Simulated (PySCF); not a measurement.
Family: strange bonding at carbon and silicon. Isolated molecules, 0 K electronic values unless said otherwise. Each species was relaxed from one start; no search for lower structures was made at this level. Strings in code marks are SMILES.

Method: B3LYP-D3(BJ)/def2-SVP (PySCF). B3LYP has the VWN-RPA correlation part, as in Gaussian. Delta-SCF ions had no search for a lower state. The disilyne relaxed to a strongly bent form, in which each silyl group leans over the central Si–Si bond towards the far silicon, not to the open chain that its SMILES suggests.

| species | vertical ionisation energy (Delta-SCF) (eV) | HOMO–LUMO gap (eV) |
|---|---|---|
| [1.1.1]propellane `C1C23CC12C3` | 9.62 | 7.41 |
| pentasila[1.1.1]propellane `[SiH2]1[Si]23[SiH2][Si]12[SiH2]3` | (withheld) | 4.19 |
| diboryne with two imidazolylidenes `[B-](#[B-]c1[nH]cc[nH+]1)c1[nH]cc[nH+]1` | (withheld) | 3.24 |
| disilyne with silyl groups `[SiH3][Si]#[Si][SiH3]` | 7.93 | 3.63 |
| twistane `C1CC2CC3CCC2CC13` | 9.22 | 8.50 |

### Question
Complete the blanks.

### Answer

- pentasila[1.1.1]propellane `[SiH2]1[Si]23[SiH2][Si]12[SiH2]3`, vertical ionisation energy (Delta-SCF) (eV): 8.67
- diboryne with two imidazolylidenes `[B-](#[B-]c1[nH]cc[nH+]1)c1[nH]cc[nH+]1`, vertical ionisation energy (Delta-SCF) (eV): 4.76
